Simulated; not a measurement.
Mulliken charges of CH3B2FO (`BB1OC1F`) from ωB97M-V/def2-TZVPP (PBE0-D4/def2-TZVP geometry).

```tsv
atom	x (Å)	y (Å)	z (Å)	charge (e)
B1	-0.770	0.394	1.439	-0.227
B2	0.050	0.242	0.026	0.115
O3	0.936	0.824	-0.819	-0.241
C4	0.520	-0.469	-1.240	0.223
F5	1.508	-1.392	-1.174	-0.206
H6	-1.858	0.888	1.470	0.105
H7	-0.333	-0.053	2.457	0.106
H8	0.039	-0.492	-2.214	0.125
```

Question: By hand: the dipole of these point charges (1 e Å = 4.8032 D).

Answer: Σ q r = (-0.465, -0.052, -0.023) e Å, of length 0.468 e Å = 2.25 D.

Question: How does the dipole of the full density compare? (Estimate.)

Answer: the program gave: (-0.366, 0.061, 0.055) e Å, 1.80 D; the point charges give 1.25 times that, at 19° from its direction.

Point charges leave out the atoms' own dipoles, such as those of lone pairs, and Mulliken's split depends on the basis, so the two needn't agree.

Wall times of runs on this molecule (8 atoms): PBE0-D4/def2-TZVPP single point, 2.8 s; PBE0-D4/def2-TZVP vibrational analysis, 1.8 min. They ran on 2 threads of Arm Neoverse V1. The hosts were shared with other jobs. The program was a development build.
